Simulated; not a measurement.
Results of a calculation; reference values are marked as such.
Species: Hg III. Configuration: [Kr] 4d10 4f14 5s2 5p4 5d10 6p2 (not the ground configuration). Level of theory: Dirac Kohn-Sham, exchange-only LDA, spin-unpolarised, spherical densities, finite nucleus; open shells are shared between the two j in proportion to 2j + 1; Fermi nuclear charge, rms radius 5.4648 fm (a radial shooting solver on a logarithmic mesh with Libxc functionals).

Radial electron density D(r) = 4 pi r^2 rho(r):

r (bohr),D(r) (e/bohr)
0.001347,17.30
0.001825,26.28
0.002474,38.83
0.003352,55.29
0.004543,74.91
0.006158,95.03
0.008345,110.7
0.01131,116.4
0.01533,110.9
0.02077,103.2
0.02815,109.7
0.03816,134.1
0.05171,149.2
0.07008,131.9
0.09574,118.2
0.1298,137.2
0.1759,122.9
0.2383,80.57
0.323,87.41
0.4378,81.97
0.5933,42.30
0.8041,23.85
1.09,17.51
1.477,9.126
2.002,3.541
2.713,1.368
3.676,0.4558
4.982,0.07677
6.753,0.004299

D(r) has 4 maxima, at r = 0.0112, 0.0513, 0.142, 0.367 bohr, and minima at 0.0220, 0.0913, 0.260 bohr, inside which lie 2.03, 11.06, 30.02 electrons.

Timing: the run behind this took 5.2 s on one thread (processor not recorded).
